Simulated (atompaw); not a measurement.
# Pseudopotential generation for Rb (Z = 37): PAW (atompaw), PBE, scalar-relativistic.

Rb, PAW, made with atompaw 4.2.0.5 (PBE, scalar-relativistic). Core [Ar] 3d10 4s2, reference 4p6 4d0 5s0 5p0 (charge +1). Waves: 5s (bound, empty); 5s channel at 2.6 Ry; 4p (bound); 5p (bound, empty); 4d (bound, empty); 4d channel at 1.25 Ry. Local part: ultrasoft scheme with l = 3 at -0.5 Ry, radius 2.30 bohr. Core correction: smooth core density matched at 1.70 bohr. Augmentation charge: sinc compensation charge, radius 2.45 bohr; PAW radius 3.00 bohr; waves and projectors: bloechl.

All-electron outer shells of the reference configuration (PBE, scalar-relativistic, ld1.x):

| shell | level (eV) | outermost node (bohr) | outermost maximum (bohr) |
| --- | --- | --- | --- |
| 4s | -37.63 | 0.62 | 1.25 |
| 4p | -21.65 | 0.64 | 1.42 |
| 5s | -6.05 | 1.77 | 3.77 |
| 4d | -3.74 | 0.70 | 2.62 |
| 5p | -3.60 | 2.13 | 4.78 |

Calculated quality:

```json
{"Cutoffs needed": "18 Ry and 25 Ry (the cutoffs (Ry, on a coarse ladder) from which the occupation-weighted sum of valence levels, in a spherical-Bessel basis at the reference potential, stays within 10 and 1 mRy of its value at 400 Ry)", "Ghost test": "ghost state, extra bound levels that the all-electron valence spectrum of the same l lacks: s at -23.0 eV; a true bound ghost makes a file unfit for plane-wave use (spherical-Bessel basis up to 400 Ry, 20 bohr box)", "Lowest eigenvalue of the overlap operator": "0.62 (s channel)", "Overlap eigenvalues printed by atompaw (projector basis)": "0.0688, 0.205, 0.895, 5.81, 8.33, 16.5", "Share of each valence orbital outside the PAW sphere": "5s 82 %, 4p 4 %, 5p 93 %, 4d 58 %"}
```

Generation and tests took about 9.2 s on one core of a shared server CPU.
